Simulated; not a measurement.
Reactions of C₄H₇NS (`C=C(C)SC=N`).

Program: an electronic-structure code. Geometries: PBE0-D4/def2-TZVP. ΔE: electronic, gas phase. CCSD(T)/CBS adds triple-zeta CCSD(T) − MP2 to the extrapolated MP2 energy (def2 sets, frozen cores). This one scheme is used for every species, atoms too. No spin–orbit coupling; open shells (•) take unrestricted orbitals. Spin–orbit coupling would lower the free atoms: a little for C, S. One conformer a species, not always the lowest.

(1) Order these by ΔE at CCSD(T)/CBS, lowest first. (Estimate.)
A. `C=C(C)SC=N` + `[SiH3]S` → `C=C(C)S[SiH3]` + `N=CS`
B. `C=C(C)SC=N` → `C#CC(C)(N)S`
C. `C=C(C)SC=N` → `CNCC#CS`
D. `C=C(C)SC=N` → 4 C• + 7 H• + N• + S•
E. `C=C(C)SC=N` + `CCC` → `C=C(C)C(C)C` + `N=CS`

Largest T1 diagnostic: 0.014, for `N=CS`.

Answers

(1) E (-6.0 kJ/mol), A (+6.0 kJ/mol), B (+78.2 kJ/mol), C (+117.7 kJ/mol), D (+5193.7 kJ/mol).

Wall times of runs on species here: PBE0-D4/def2-TZVP vibrational analysis (3 runs), 28 s to 2.1 min each. They ran on 2 to 4 threads of AMD EPYC 9R45 (where recorded). Some shared hosts; development build.
